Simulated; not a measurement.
`[CH3][Al]([OH])[AlH2]` + NH₃ → `[CH3][Al]([NH2])[AlH2]` + H₂O at 298.15 K and 1 bar (ligand exchange at the Al–O bond).

Calculated with an electronic-structure code (gas phase, PBE0-D4/def2-TZVP geometries, no zero-point term in ΔE). CCSD(T)/CBS adds triple-zeta CCSD(T) − MP2 to the extrapolated MP2 energy (def2 sets, frozen cores). This one scheme is used for every species. Each species was taken in one conformer, which may not be the lowest.

| species | CCSD(T)/CBS energy (Eh) | H − E (kJ/mol) | S (J/(mol·K)) |
| --- | --- | --- | --- |
| `[CH3][Al]([OH])[AlH2]` | -600.90874 | 188.4 | 380.4 |
| NH₃ | -56.50880 | 100.5 | 192.4 |
| `[CH3][Al]([NH2])[AlH2]` | -581.02251 | 221.2 | 386.7 |
| H₂O | -76.37941 | 66.4 | 188.7 |

H − E and S are ideal-gas, rigid-rotor, harmonic terms from PBE0-D4/def2-TZVP, for one conformer and one mirror image of each species. 1 Eh = 2625.50 kJ/mol, R = 8.31446 J/(mol·K).

Problem. By hand: ΔE, ΔH, ΔS and ΔG.

Solution. ΔE = (-581.02251) + (-76.37941) − (-600.90874) − (-56.50880) = 0.01562 Eh = 41.0 kJ/mol. Δ(H − E) = 221.2 + 66.4 − 188.4 − 100.5 = -1.3, so ΔH = 39.7 kJ/mol. ΔS = 386.7 + 188.7 − 380.4 − 192.4 = 2.6 J/(mol·K). ΔG = 39.7 − 298.15 × (2.6)/1000 = 38.9 kJ/mol.

Problem. By hand: the equilibrium constant, and the temperature at which ΔG would vanish if ΔH and ΔS stayed fixed.

Solution. log₁₀ K = −ΔG/(RT ln 10) = -6.8. ΔG = 0 at ΔH/ΔS = 15269 K, far beyond where these terms or the molecules hold.

The number of gas molecules stays the same, so ΔS is small and ΔH decides. A doubt of 5 kJ/mol in ΔE shifts log₁₀ K by 0.9 here. Other conformers and mirror images would add mixing entropy, several J/(mol·K) or more a flexible species. Modes under 60 cm⁻¹, often nearly free rotors, make the harmonic entropy too high. These are equilibria of isolated gas molecules and say nothing of rates. Largest T1 diagnostic: 0.012 (customary marks: 0.02 for closed shells, 0.045 for open ones).

Wall-clock times of runs on species here (3 to 11 atoms): PBE0-D4/def2-TZVP relaxation (4 runs), 0.8 s to 3.6 min each; PBE0-D4/def2-TZVP vibrational analysis (4 runs), 0.8 s to 2.6 min each. They ran on 2 threads of various AMD EPYC and Arm Neoverse processors (where recorded). Some hosts were shared, and the program was a development build.
